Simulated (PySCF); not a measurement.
## At⁺: ionisation energy

At⁺ [Xe] 4f14 5d10 6s2 6p4 (3P) → At²⁺ [Xe] 4f14 5d10 6s2 6p3 (4S), as a difference of total energies. All numbers are calculated (PySCF 2.14, the spin-free X2C one-electron Hamiltonian (Gaussian nucleus), in aug-cc-pVTZ-DK3 (9s8p6d3f, 84 functions)). Correlated levels: valence: [Xe] 4f14 5d10 frozen. The calculations carry no spin-orbit coupling.

```
           method  ionisation energy (eV)  difference from reference (eV)
              UHF                  16.646                          -1.234
              LDA                  18.071                          +0.191
              PBE                  17.722                          -0.158
             PBE0                  17.726                          -0.154
           r2SCAN                  17.661                          -0.219
              M06                  17.764                          -0.116
          r2SCAN0                  17.703                          -0.177
    MP2 (valence)                  17.266                          -0.614
SCS-MP2 (valence)                  17.327                          -0.553
```

Reference: 17.88 ± 0.02 eV (semi-empirical (NIST evaluation); NIST Atomic Spectra Database, ionization energies).

Spin-orbit coupling is strong in these open shells (close to jj coupling). The scalar numbers leave it out and a first-order estimate fails, so it can dominate the gap to the real levels.

Errors of the correlated levels include the incompleteness of this basis and the frozen core.
